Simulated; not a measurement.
Two structures of C3H9NSi, closed shell, reached by relaxing down either side of one saddle point (PBE0-D4/def2-TZVP). Energies are electronic, without zero-point energy. Computed with an electronic-structure code (basis: def2-TZVPP and def2-QZVPP); correlated methods freeze the cores. Extrapolation: Hartree–Fock as exp(−7.88 √X), correlation as X^−2.97. First:

Si1  (-0.582, -0.129, 1.491)
C2  (-0.419, -1.968, 1.234)
H3  (-1.471, 0.488, 0.466)
H4  (-1.157, 0.185, 2.828)
H5  (0.741, 0.552, 1.402)
N6  (0.856, -0.783, -1.892)
C7  (0.758, 0.362, -1.861)
C8  (0.633, 1.804, -1.813)
H9  (0.005, -2.171, 0.248)
H10  (-1.394, -2.456, 1.302)
H11  (0.235, -2.407, 1.991)
H12  (-0.414, 2.090, -1.931)
H13  (0.990, 2.173, -0.851)
H14  (1.219, 2.260, -2.612)
(Å)

Second:

Si1  (-1.898, 0.344, 1.244)
C2  (0.967, -1.042, 0.274)
H3  (-3.219, 0.066, 0.625)
H4  (-1.572, -0.795, 2.158)
H5  (-1.992, 1.575, 2.070)
N6  (-0.787, 0.665, -0.033)
C7  (0.301, 0.131, -0.393)
C8  (1.036, 0.675, -1.584)
H9  (1.085, -1.861, -0.442)
H10  (1.975, -0.765, 0.597)
H11  (0.404, -1.400, 1.134)
H12  (0.492, 1.513, -2.014)
H13  (2.041, 1.000, -1.295)
H14  (1.166, -0.106, -2.341)
(Å)

Task: Which bonds change from the first to the second?

Result: CH₆Si ([CH3][SiH3]) + C₂H₃N (CC#N) → C₃H₉NSi (CC(C)=N[SiH3]); bonds formed: Si1–N6, C2–C7; bonds broken: Si1–C2.

Task: Give the saddle point's structure and its height above each. (An estimate is asked for; the value comes from the calculation.)

Result: By the calculation: 323.7 kJ/mol above the first and 364.8 kJ/mol above the second (CCSD(T) at an estimated basis limit (MP2 extrapolated from triple and quadruple zeta, plus CCSD(T) − MP2 in triple zeta)).
Si1  (-1.478, -0.230, 1.297)
C2  (0.541, -0.962, 0.547)
H3  (-2.708, -0.580, 0.541)
H4  (-1.433, -1.317, 2.338)
H5  (-1.557, 0.993, 2.138)
N6  (-0.852, 0.903, -0.264)
C7  (0.202, 0.605, -0.736)
C8  (1.220, 0.886, -1.749)
H9  (-0.232, -1.294, -0.129)
H10  (1.162, -1.788, 0.900)
H11  (0.685, -0.066, 1.130)
H12  (0.923, 1.750, -2.348)
H13  (2.179, 1.083, -1.269)
H14  (1.348, 0.017, -2.397)
(Å)

T1 diagnostic: at most 0.015.

Labels in which every atom is bracketed show which atoms are joined, not bond orders.

For scale, one of the runs: CCSD(T)/def2-TZVPP, 292 basis functions, launched by `dft run in.yaml --threads 8 --pin off --events-out ev --progress --plain --max-ram 19148MiB`. The run took 89 s on 8 CPU threads of an Intel Xeon Platinum 8488C (shared host), with 9.4 GiB of host memory at its peak.
